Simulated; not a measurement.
Input (SVWN5/def2-TZVP):

Input:
```yaml
crystal:
  periodic: [false, false, false]
  atoms:
    - {symbol: Bi, position_ang: [-0.00000000, -0.00000000, -0.19967426]}
    - {symbol: F, position_ang: [0.00000000, 0.00000000, 1.84144041]}
basis:
  gaussian:
    orbitals: def2-TZVP
hamiltonian:
  xc: {name: SVWN5}
magnetization: {spin_polarized: true, initial_magnetization: 2}
relax: {f_tol: 0.003, max_steps: 100}
```

End of the output:

```
the calculation of the forces begins
reference -8534.01655455 eV, -313.6193238157 hartree; 17, 15 occupied and 64, 66 virtual orbitals, 516 factors
relax step   1: F+E_penalty+E_count = -8534.01652741 eV  Δ(F+E_penalty+E_count) = +0.000e0 eV  max|allowed force component| = 4.719e-1 eV/Å  Δτ_max = 0.0000 Å  (28 SCF iters, accepted)
these checks for a lower state are left out or cut short: starts, cluster_reference, orbital_swaps, neighbouring_geometries, increment
integrals: 0.01 GiB planned
516 factors; their error is unknown
mean field: 0.18 GiB planned
mean field -8534.02243392 eV, -313.6195398784 hartree, gradient 2.3e-5 eV, S^2 2.001306; 0 other end points of the search recorded, 0 dependent functions left out
the calculation of the forces begins
reference -8534.02246113 eV, -313.6195408784 hartree; 17, 15 occupied and 64, 66 virtual orbitals, 516 factors
relax step   2: F+E_penalty+E_count = -8534.02243392 eV  Δ(F+E_penalty+E_count) = -5.907e-3 eV  max|allowed force component| = 5.035e-2 eV/Å  Δτ_max = 0.0136 Å  (28 SCF iters, accepted)
these checks for a lower state are left out or cut short: starts, cluster_reference, orbital_swaps, neighbouring_geometries, increment
integrals: 0.01 GiB planned
516 factors; their error is unknown
mean field: 0.18 GiB planned
mean field evaluation 32: about -8534.0225 eV, gradient 1.4e-5 eV
mean field -8534.02249603 eV, -313.6195421608 hartree, gradient 1.4e-5 eV, S^2 2.001311; 0 other end points of the search recorded, 0 dependent functions left out
the calculation of the forces begins
reference -8534.02252323 eV, -313.6195431606 hartree; 17, 15 occupied and 64, 66 virtual orbitals, 516 factors
relax step   3: F+E_penalty+E_count = -8534.02249603 eV  Δ(F+E_penalty+E_count) = -6.211e-5 eV  max|allowed force component| = 3.802e-4 eV/Å  Δτ_max = 0.0012 Å  (30 SCF iters, accepted)
integrals: 0.01 GiB planned
516 factors; their error is unknown
mean field: 0.18 GiB planned
mean field -8534.02249603 eV, -313.6195421608 hartree, gradient 1.5e-5 eV, S^2 2.001311; 1 other end points of the search recorded, 0 dependent functions left out
the calculation of the forces begins
reference -8534.02252323 eV, -313.6195431606 hartree; 17, 15 occupied and 64, 66 virtual orbitals, 516 factors
Total energy: -8534.02252323 eV, -313.6195431606 hartree
Atom 0 at     0.000000    -0.000000    -0.187292 Å, force    -0.000000    -0.000000     0.000380 eV/Å
Atom 1 at    -0.000000     0.000000     1.829058 Å, force     0.000000     0.000000    -0.000380 eV/Å
Dipole moment:    -0.000000     0.000000    -0.603242 e Å
```
